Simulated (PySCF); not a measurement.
CH₄F₂OSSi, SMILES CO[Si](S)(F)F. Atoms are numbered in the order given.

```xyz
10

C     -2.0653     0.6838     1.0650
O     -1.2121     0.8974    -0.0521
Si     0.0783    -0.0434    -0.4487
F     -0.3720    -1.5148    -0.9624
F      0.7801     0.7153    -1.6931
S      1.4171    -0.3955     1.1689
H     -1.4899     0.4090     1.9768
H     -2.8018    -0.1222     0.8574
H     -2.6188     1.6229     1.2634
H      1.5544     0.9400     1.4085
```

The structure is a stationary point at PBE-D3(BJ)/def2-SVP. This is a generated structure with no PubChem entry under its InChIKey; it may be hypothetical. One conformer was computed; it need not be the lowest.

These are ωB97X/def2-TZVP (PySCF) values and carry that method's errors.

ESP charges are fitted to the potential on shells at 1.4 to 2.0 van der Waals radii. Atomic charges (e):

```
atom  meta-Löwdin  ESP fit
----  -----------  -------
C1          -0.10      [?]
O2          -0.62    -0.29
Si3          1.53     0.66
F4          -0.50    -0.20
F5          -0.49    -0.26
S6          -0.29      [?]
H7           0.11      [?]
H8           0.11      [?]
H9           0.13      [?]
H10          0.12     0.20
```

Q: Fill in the missing entries. (Estimate from the structure and the level; the computed values follow.)

A: 
- C1, ESP fit: -0.20
- S6, ESP fit: -0.25
- H7, ESP fit: 0.07
- H8, ESP fit: 0.13
- H9, ESP fit: 0.13

Computed Mayer and Wiberg (Löwdin basis) orders of the bonds:
| bond | Mayer | Wiberg |
|---|---|---|
| C1–O2 | 0.91 | 1.48 |
| O2–Si3 | 1.22 | 1.58 |
| Si3–F4 | 1.11 | 1.69 |
| Si3–F5 | 1.14 | 1.70 |
| Si3–S6 | 1.19 | 1.61 |
| C1–H7 | 0.97 | 0.94 |
| C1–H8 | 0.97 | 0.94 |
| C1–H9 | 0.97 | 0.94 |
| S6–H10 | 0.93 | 1.00 |
